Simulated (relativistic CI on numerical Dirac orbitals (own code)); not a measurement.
**Inner-shell lines of As¹⁵⁺**

Method of calculation: Dirac-Coulomb-Breit CI, orbitals from a KLI potential per configuration, a model potential for QED, unscaled Slater integrals (own radial code, finite nucleus).

Configuration list (outside the closed core 1s2 2s2 3s2 3p6): 2p⁶, 2p⁵3d, 2p⁵4s, 2p⁵4d. Levels of other configurations are missing.

The table holds the strongest lines. The upper levels have an inner-shell vacancy. Auger decay, open to those above the ionisation limit, is not computed, and radiative decays to configurations outside the model are missing too. Absolute energies can be off by a few tenths of a per cent, and with unscaled integrals term splittings come out 10 to 25 % too wide, so close lines can change order. LS names give the leading component, which can be well under half, for lower levels too. Brackets number the levels in order of energy.

| E (eV) | Upper | Lower | A (s⁻¹) | gA (s⁻¹) |
| --- | --- | --- | --- | --- |
| 1350.40 | 2p⁵3d ³P°1 [3] | 2p⁶ ¹S0 [1] | 2.41e+11 | 7.23e+11 |
| 1364.57 | 2p⁵3d ³D°1 [9] | 2p⁶ ¹S0 [1] | 3.35e+13 | 1.01e+14 |
| 1397.26 | 2p⁵3d ¹P°1 [13] | 2p⁶ ¹S0 [1] | 4.24e+13 | 1.27e+14 |
| 1561.39 | 2p⁵4s ¹P°1 [15] | 2p⁶ ¹S0 [1] | 5.40e+11 | 1.62e+12 |
| 1597.22 | 2p⁵4s ³P°1 [17] | 2p⁶ ¹S0 [1] | 3.80e+11 | 1.14e+12 |
| 1614.78 | 2p⁵4d ³P°1 [19] | 2p⁶ ¹S0 [1] | 8.51e+10 | 2.55e+11 |
| 1619.22 | 2p⁵4d ¹P°1 [25] | 2p⁶ ¹S0 [1] | 1.47e+13 | 4.42e+13 |
| 1653.66 | 2p⁵4d ³D°1 [29] | 2p⁶ ¹S0 [1] | 9.82e+12 | 2.94e+13 |

Time and hardware: the calculation behind this took 0.24 s of wall time on one thread (processor not recorded).
